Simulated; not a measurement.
Isoelectronic series with 31 electrons, all held in the configuration [Ar] 3d10 4s2 4p1, which need not be the ground one along the series. All-electron calculation, scalar-relativistic Kohn-Sham, BLYP, spin-polarised, spherical densities, point nucleus; open shells are filled with parallel spins first (spin-orbit coupling, left out, can overturn this in heavy ions). Program: a radial shooting solver on a logarithmic mesh with Libxc functionals. Total energies (hartree) and mean radii <r> (bohr):

ion,E (hartree),4p up,4s down,4s up,3d down
Ga,-1944.33130,3.390,2.336,2.340,0.8099
Ag16+,-5220.15591,0.8336,0.8017,0.8023,0.3387
Cs24+,-7519.1478,0.6339,0.6170,0.6174,0.2667
Lu40+,-13552.0735,0.4289,0.4189,0.4192,0.1874
Au48+,-17354.9194,0.3683,0.3583,0.3585,0.1630
Fr56+,-21747.7669,0.3220,0.3110,0.3111,0.1441
Am64+,-26803.6585,0.2853,0.2725,0.2727,0.1289

Estimate the row of Eu32+.

Answer. E (hartree) -10286.5561; 4p up 0.5120; 4s down 0.5004; 4s up 0.5006; 3d down 0.2202.

Time and hardware: 8 timed runs behind this took 0.21 to 0.29 s of wall time each (median 0.24 s), on one thread (processor not recorded).
